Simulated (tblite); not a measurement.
C4H12NPSi.
Z-matrix (Å and degrees, GFN2-xTB geometry), rows numbered from 1:
```
C 
C   1  1.5234
C   2  1.5360  1  111.67
C   3  1.4910  2  109.65  1    66.22
N   4  1.2527  3  121.80  2  -110.67
Si  5  1.7069  4  136.98  3   168.91
P   6  2.2497  5  101.82  4   -96.88
H   1  1.0875  2  110.41  3  -179.08
H   1  1.0876  2  110.48  3    61.01
H   1  1.0889  2  110.85  3   -58.77
H   2  1.0927  1  109.71  3   121.27
H   2  1.0920  1  109.52  3  -120.57
H   3  1.0924  2  109.24  1  -174.13
H   3  1.0901  2  109.94  1   -54.14
H   4  1.0978  3  114.95  2    67.13
H   6  1.4700  5  120.69  4    19.96
H   6  1.4616  5  102.97  4   144.18
H   7  1.3810  6   95.19  5   -61.07
H   7  1.3813  6   94.35  5  -153.92
```

Level: GFN2-xTB in tblite, geometry and Hessian alike; calculated harmonic values, unscaled, isolated species. Errors from tens to a few hundred cm⁻¹ against measured bands are possible. Modes of hydrogen on phosphorus and silicon can be 10 to 20 % off. One conformer, not necessarily the lowest.

Harmonic wavenumbers (cm⁻¹): 27.6, 50.8, 81.2, 97.0, 114.8, 156.8, 220.6, 245.7, 315.2, 387.7, 430.0, 460.0, 477.7, 557.3, 653.9, 692.0, 713.6, 777.6, 797.6, 811.5, 875.0, 923.8, 939.7, 1014.6, 1084.0, 1109.2, 1142.8, 1149.2, 1191.1, 1244.9, 1296.2, 1336.5, 1351.3, 1418.7, 1455.3, 1489.3, 1498.1, 1502.9, 1751.6, 2177.1, 2260.2, 2317.4, 2405.2, 2834.2, 2967.0, 2967.7, 2982.5, 3009.4, 3023.3, 3037.3, 3041.0.

A = 2655, B = 905.8, C = 707.5 MHz; mass 133.048 u (most abundant isotopes); point group C1, symmetry number 1.

**Question.** What is the zero-point energy?

**Answer.** Half the sum of the wavenumbers: 32433 cm⁻¹ = 92.73 kcal/mol.

**Question.** What is S at 350 K and 1 bar for an ideal gas of classical rigid rotors and harmonic oscillators?

**Answer.** Translation 41.39, rotation 30.10, vibration 40.97: S = 112.5 cal/(mol K).

**Question.** And Cp and H(350 K) − H(0)?

**Answer.** Cp = 45.13 cal/(mol K), of which vibrations give 37.18 (their classical limit is 51 R = 101.3); H(350 K) − H(0) = 9.76 kcal/mol without the zero-point energy, 6.97 from vibrations.

**Question.** What must be added to the electronic energy to get the Gibbs energy at 350 K and 1 bar?

**Answer.** ZPE + [H(350 K) − H(0)] − T·S = 92.73 + 9.76 − 39.36 = 63.13 kcal/mol.

**Question.** How do the functions run with temperature in this model?

**Answer.** 
```csv
T (K),S (cal/(mol K)),Cp (cal/(mol K)),H − H(0) (kcal/mol),G − H(0) (kcal/mol),ln q(vib)
150,83.5,25.8,2.66,-9.87,4.53
250,99.0,35.5,5.72,-19.02,7.66
298.15,105.6,40.2,7.54,-23.95,9.09
400,118.8,49.6,12.13,-35.39,12.01
600,141.9,64.4,23.61,-61.51,17.45
900,171.0,79.1,45.30,-108.58,24.95
```

q(vib) and H(0) count from the zero-point level.

Hindered rotation and anharmonicity are outside this model. Other conformers, if any are populated, would add a mixing term that is left out. The structure is chiral; the term R ln 2 for an equal mix with its mirror image is left out.

The GFN2-xTB harmonic vibrations run behind this (19 atoms in its input) needed 0.76 s on one thread of Arm Neoverse V1. The host was shared with other jobs.
